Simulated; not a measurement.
Exchange energies: the exact (Fock) value of the Kohn-Sham orbitals and density-functional approximations, as 100 (|E| - |E exact|)/|E exact|, negative where the magnitude is too small. Species: Hs2+ [Rn] 5f14 6d5 7s1; Rh4+ [Kr] 4d5; Be+ [He] 2s1; B3+ [He]; Co4+ [Ar] 3d5. All-electron calculation, non-relativistic Kohn-Sham, exchange-only B88, spin-polarised, spherical densities, point nucleus. Program: a radial shooting solver on a logarithmic mesh with Libxc functionals. Every spin shell is full or empty, so the densities are truly spherical. Functionals are evaluated on that one density, not self-consistently.

exact (hartree): Hs2+ -560.952; Rh4+ -132.591; Be+ -2.49675; B3+ -2.89174; Co4+ -56.5988
LDA: Hs2+ -3.33; Rh4+ -5.15; Be+ -13.41; B3+ -14.05; Co4+ -6.49
RPBE: Hs2+ -0.25; Rh4+ -0.26; Be+ +0.46; B3+ 0.00; Co4+ -0.11
PW86: Hs2+ -0.50; Rh4+ -0.18; Be+ +0.57; B3+ +0.10; Co4+ +0.19
OPTX: Hs2+ +2.23; Rh4+ +1.08; Be+ -0.05; B3+ -0.34; Co4+ +0.55
WC: Hs2+ -0.56; Rh4+ -0.95; Be+ -3.26; B3+ -3.71; Co4+ -1.22
SOGGA: Hs2+ -1.61; Rh4+ -2.42; Be+ -5.74; B3+ -6.26; Co4+ -2.95
B86b: Hs2+ -0.04; Rh4+ -0.04; Be+ -0.29; B3+ -0.74; Co4+ +0.05
G96: Hs2+ +0.47; Rh4+ +0.30; Be+ -0.05; B3+ -0.11; Co4+ +0.24
EV93: Hs2+ -0.59; Rh4+ -0.24; Be+ +4.63; B3+ +4.20; Co4+ +0.42
revTPSS: Hs2+ -0.89; Rh4+ -0.93; Be+ +0.28; B3+ +0.16; Co4+ -0.69
SCAN: Hs2+ -0.04; Rh4+ +0.18; Be+ +0.02; B3+ +0.20; Co4+ +0.26
r2SCAN: Hs2+ -0.25; Rh4+ -0.10; Be+ -0.02; B3+ +0.20; Co4+ -0.01
MS2: Hs2+ -0.70; Rh4+ -0.57; Be+ +0.52; B3+ +0.27; Co4+ -0.25
Tao-Mo: Hs2+ -0.83; Rh4+ -0.81; Be+ +0.56; B3+ +0.27; Co4+ -0.49
TASK: Hs2+ -1.61; Rh4+ -2.29; Be+ -1.15; B3+ +0.20; Co4+ -2.64

Timing: 5 timed runs behind this needed 0.06 to 0.36 s of wall time each (median 0.14 s), on one thread (processor not recorded).
